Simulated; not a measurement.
Starting geometry of a relaxation: WO(OH)4, start shape: pentagonal planar.

```xyz
10

W      0.0885    -0.2725     0.1758
O      2.3208    -0.2725     0.1758
H      2.7307    -0.2725     1.0549
O      0.7783     1.8505     0.1758
H      0.9050     2.2403    -0.7033
O     -1.7174     1.0396     0.1758
H     -2.0490     1.2805    -0.7033
O     -1.7174    -1.5846     0.1758
H     -2.0490    -1.8256    -0.7033
O      0.7094    -2.1832     0.1758
```
Charge 0, spin multiplicity 1.

Level of theory: PBE0/def2-TZVP with def2 ECPs, restricted.

After 36 energy evaluations the energy has fallen by 270.8 kcal/mol and the intended bonds are there, in a shape that is square pyramidal. The end point (C1): minimum.

Final distances W1–O2 1.887 Å, W1–O4 1.895 Å, W1–O6 1.924 Å, W1–O8 1.931 Å, W1–O10 1.691 Å; angles at W1 79, 81, 90, 92, 102, 106, 108, 108, 145, 149°.

Spin–orbit coupling is left out, which matters for heavy atoms. Bonds are judged by distance (1.2 times the sum of covalent radii, 1.32 for bridging hydrogen, 1.5 where pieces are held stiffly; atoms across a flat four-ring of two O, N, S or halogen bridges, and doubly bridged s-block atoms, are not joined).
